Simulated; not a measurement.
Relaxations of different proposals for one formula. SiCl(OH)3. Multiplicity 1 throughout.

The numbers are results of PBE0/def2-TZVP, restricted, not measurements.

|  | start | first stationary point | final structure | point group | ΔE (kcal/mol) |
|---|---|---|---|---|---|
| A | trigonal monopyramidal, O at the apex | minimum | same bonds, tetrahedral | C3 | 0.0 |
| B | seesaw, trans Cl/O | minimum | same bonds, tetrahedral; against G: another conformation, Cl–Si–O–H torsions 42/80/162° against 54/55° | C1 | 0.4 |
| C | square pyramidal with the centre at the apex | minimum | same bonds, tetrahedral; against G: another conformation, Cl–Si–O–H torsions 42/80/162° against 54/55° | C1 | 0.4 |
| D | square planar, trans Cl/O, O/O | minimum | same bonds, tetrahedral | C3 | 0.0 |
| E | square planar, trans Cl/O, O/O | minimum | same bonds, tetrahedral | C3 | 0.0 |
| F | square pyramidal with the centre at the apex | minimum | same bonds, tetrahedral; against G: another conformation, Cl–Si–O–H torsions 42/80/162° against 54/55° | C1 | 0.4 |
| G | tetrahedral | first-order saddle (Cs; tetrahedral; against the end: another conformation, H–O–Si–O torsions 52/121/122/174/175° against 65/174°) | same bonds, tetrahedral | C3 | 0.0 |

A symmetric start tends to keep its symmetry and may stop on a saddle point; such points were followed down their imaginary modes. ΔE is the electronic energy of the final structure above the lowest one found. Bonds are judged by distance (1.2 times the sum of covalent radii, 1.32 for bridging hydrogen, 1.5 where pieces are held stiffly; atoms across a flat four-ring of two O, N, S or halogen bridges, and doubly bridged s-block atoms, are not joined). A few starts can't show that the lowest structure is among them.
